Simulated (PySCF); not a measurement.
Order these species by their calculated properties.

Species are written as SMILES; each is one conformer at its optimised geometry, gas phase, non-relativistic unless stated; the electronic structure was computed with PySCF and density fitting.

Dipoles, sizes and rotational constants follow the conformer. The torsions of the flexible species, by atom-mapped SMILES:
- `[CH3:1][S:2][SiH2:3][SiH2:4][C:5]#[N:6]`: C1–S2–Si3–Si4 180°, S2–Si3–Si4–C5 -179°
- `[CH3:1][O:2][C:3]1=[CH:4][C@@H:5]([F:6])[CH:7]=[CH:8][O:9]1`: C1–O2–C3–C4 176°
- `[O:1]=[C:2]([OH:3])[CH2:4][CH2:5][CH2:6][Cl:7]`: O1–C2–C4–C5 4°, C2–C4–C5–C6 68°, C4–C5–C6–Cl7 64°, H–O3–C2–O1 -1°
- `[CH3:1][SiH2:2][Si@H:3]([SH:4])[C:5]#[N:6]`: C1–Si2–Si3–S4 60°, H–S4–Si3–Si2 -165°
- `[CH2:1]=[CH:2][C@@H:3]([C:4]#[N:5])[O:6][SiH2:7][C:8]#[N:9]`: C1–C2–C3–C4 102°, C2–C3–O6–Si7 171°, C3–O6–Si7–C8 -57°
- `[N:1]#[C:2][SiH2:3][S:4][CH2:5][SiH3:6]`: C2–Si3–S4–C5 -83°, Si3–S4–C5–Si6 76°
- `[CH:1]#[C:2][Si@@H:3]([F:4])[SiH2:5][SiH2:6][SiH3:7]`: C2–Si3–Si5–Si6 -52°, Si3–Si5–Si6–Si7 -53°
- `[F:1][CH2:2][O:3][C:4]1=[CH:5][CH2:6][CH:7]=[CH:8][O:9]1`: F1–C2–O3–C4 180°, C2–O3–C4–C5 180°
- `[O:1]=[C:2]1[O:3][CH2:4][CH:5]=[C:6]1[SiH2:7][Cl:8]`: C5–C6–Si7–Cl8 0°
- `[CH3:1][NH:2][C:3](=[O:4])[CH2:5][CH2:6][CH2:7][Cl:8]`: C1–N2–C3–O4 0°, N2–C3–C5–C6 -156°, C3–C5–C6–C7 67°, C5–C6–C7–Cl8 63°
- `[CH3:1][CH:2]([CH3:3])[C@H:4]([SiH3:5])[CH:6]=[O:7]`: C1–C2–C4–Si5 -178°, C2–C4–C6–O7 -149°

The conformers of `C[C@@H]1C(=O)CC(=O)[C@H]1F` aren't listed.

**Question.** Rank by electronic spatial extent ⟨r²⟩ about the centre of nuclear charge, lowest first (PBE0/def2-SVPD at GFN2-xTB geometries).
A. `O=C(O)CCCCl`
B. `COC1=C[C@@H](F)C=CO1`
C. `C[SiH2][Si@H](S)C#N`
D. `CS[SiH2][SiH2]C#N`

**Answer.** A (1120 bohr²), B (1221 bohr²), C (1299 bohr²), D (1657 bohr²).

**Question.** Rank by static isotropic polarisability, highest first (PBE0/def2-SVPD at GFN2-xTB geometries).
A. `CS[SiH2][SiH2]C#N`
B. `C[C@@H]1C(=O)CC(=O)[C@H]1F`
C. `C[SiH2][Si@H](S)C#N`
D. `O=C(O)CCCCl`

**Answer.** A (105.6 au), C (103.8 au), B (72.4 au), D (69.0 au).

**Question.** Rank by smallest rotational constant, lowest first (GFN2-xTB).
A. `C=C[C@@H](C#N)O[SiH2]C#N`
B. `FCOC1=CCC=CO1`
C. `N#C[SiH2]SC[SiH3]`
D. `C#C[Si@@H](F)[SiH2][SiH2][SiH3]`
E. `O=C(O)CCCCl`
F. `C[SiH2][Si@H](S)C#N`
G. `C[N+]1=COC=C1`

**Answer.** D (0.644 GHz), A (0.712 GHz), B (0.779 GHz), C (0.920 GHz), F (0.970 GHz), E (1.044 GHz), G (2.647 GHz).

**Question.** By how much do the two ends of that ranking differ?

**Answer.** By 2.003 GHz, between `C[n+]1ccoc1` and `C#C[Si@@H](F)[SiH2][SiH2][SiH3]`.

**Question.** Rank by lowest singlet excitation, highest first (TDDFT PBE0/def2-SVPD at GFN2-xTB geometries).
A. `CS[SiH2][SiH2]C#N`
B. `C[C@@H]1C(=O)CC(=O)[C@H]1F`
C. `C(#N)[Si@@H](S)[SiH2]C`
D. `O=C(O)CCCCl`
E. `FCOC1=CCC=CO1`

**Answer.** D (5.95 eV), C (5.21 eV), E (4.95 eV), A (4.83 eV), B (3.85 eV).

**Question.** Give the two extremes of that set as wavelengths.

**Answer.** `C[C@@H]1C(=O)CC(=O)[C@H]1F`: 322 nm; `O=C(O)CCCCl`: 208 nm.

**Question.** Rank by HOMO–LUMO gap, highest first (PBE0/def2-SVPD at GFN2-xTB geometries).
A. `CS[SiH2][SiH2]C#N`
B. `CC(C)[C@H]([SiH3])C=O`
C. `C[C@@H]1C(=O)CC(=O)[C@H]1F`
D. `O=C(O)CCCCl`
E. `O=C1OCC=C1[SiH2]Cl`
F. `N#C[SiH2]SC[SiH3]`
G. `CNC(=O)CCCCl`

**Answer.** D (8.18 eV), G (7.93 eV), E (6.51 eV), B (6.38 eV), F (6.22 eV), A (6.04 eV), C (5.74 eV).

**Question.** Rank by dipole moment, lowest first (PBE0/def2-SVPD at GFN2-xTB geometries).
A. `CNC(=O)CCCCl`
B. `O=C(O)CCCCl`
C. `O1C(OCF)=CCC=C1`
D. `C[SiH2][Si@@H](C#N)S`
E. `O=C1OCC=C1[SiH2]Cl`

**Answer.** B (1.77 D), A (2.60 D), C (2.85 D), D (3.28 D), E (3.93 D).

**Question.** By how much do the two ends of that ranking differ?

**Answer.** By 2.16 D, between `O=C1OCC=C1[SiH2]Cl` and `O=C(O)CCCCl`.

Run times: 13 timed runs behind this (inputs of 12 to 19 atoms) needed 25 s to 2.1 min of wall time each (median 54 s), on one thread of various AMD EPYC, Arm Neoverse and Intel Xeon processors (where recorded). Some hosts were shared with other jobs.
